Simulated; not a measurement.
Reactions of FGeHO (`[OH][Ge][F]`).

Program: an electronic-structure code. Geometries: PBE0-D4/def2-TZVP. ΔE: electronic, gas phase. CCSD(T)/CBS adds triple-zeta CCSD(T) − MP2 to the extrapolated MP2 energy (def2 sets, frozen cores). This one scheme is used for every species. Functionals use def2-TZVPP. Elements past krypton have def2 core potentials. For Ge, Sb outer-core shells are correlated without core-valence functions, which leaves a few kJ/mol of doubt a bond. Scalar relativity is left out up to krypton. Each species was taken in one conformer, which may not be the lowest.

```json
{"reaction": "`[OH][Ge][F]` + `CNC` → `C[N](C)[Ge][F]` + H₂O", "CCSD(T)/CBS(def2) (eV)": "0.07"}
{"reaction": "`[OH][Ge][F]` + `[SH][SbH2]` → `[F][Ge][SH]` + `[OH][SbH2]`", "CCSD(T)/CBS(def2) (eV)": "0.58"}
{"reaction": "`[OH][Ge][F]` + `CC(C)OBS` → `CC(C)[O][Ge][OH]` + `FBS`", "CCSD(T)/CBS(def2) (eV)": "?"}
{"reaction": "`[OH][Ge][F]` + HCl → `[F][Ge][Cl]` + H₂O", "CCSD(T)/CBS(def2) (eV)": "-0.26"}
{"reaction": "`[OH][Ge][F]` + `CC(C)(C)O` → `CC(C)(C)[O][Ge][F]` + H₂O", "CCSD(T)/CBS(def2) (eV)": "-0.05"}
```

Problem. Fill in the missing values. (Best estimate.)

Solution. Computed: `[OH][Ge][F]` + `CC(C)OBS` → `CC(C)[O][Ge][OH]` + `FBS`: +0.37 eV.

Largest T1 diagnostic: 0.015, for `[OH][Ge][F]`.

Wall times of runs on species here: PBE0-D4/def2-TZVP vibrational analysis (11 runs), 0.8 s to 1.9 min each. They ran on 2 to 4 threads of Arm Neoverse V1 or Intel Xeon 6975P-C (where recorded), plus one NVIDIA H100 GPU for one of the runs. Some shared hosts and GPUs; development build.
